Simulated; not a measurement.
The numbers below are computed, except where a source is named.
Mg III, 10 electrons, occupied as 1s1.5 2s2 2p6 3s0.5 (fractional occupations, a model configuration).

Code: a radial shooting solver on a logarithmic mesh with Libxc functionals. Model: non-relativistic Kohn-Sham, B86b exchange with PBE correlation, spin-unpolarised, spherical densities, point nucleus.

Energy parts (hartree):
| part | energy |
|---|---|
| total | -175.54826 |
| kinetic | 175.21993 |
| electron-nucleus | -416.48239 |
| Hartree | 80.12972 |
| exchange-correlation | -14.41553 |

Orbitals (lengths in bohr, moments of r in powers of bohr):
| orbital | occ. | eigenvalue (hartree) | <r^4> |
|---|---|---|---|
| 1s | 1.5 | -49.15327 | 0.001302 |
| 2s | 2 | -4.07043 | 0.5517 |
| 2p | 6 | -2.88506 | 0.6240 |
| 3s | 0.5 | -0.77300 | 67.05 |

The highest occupied level is 3s at -21.034 eV. Summed over all electrons, <r^2> = 7.499 bohr^2, which gives a Langevin (diamagnetic) susceptibility term of -5.94 x 10^-6 cm^3/mol. The density falls to 0.001 e/bohr^3 at r = 3.15 bohr. The electron density at the nucleus is 862.1 e/bohr^3. Virial ratio -V/T = 2.00187.

The run behind this took 0.05 s on one thread (processor not recorded).
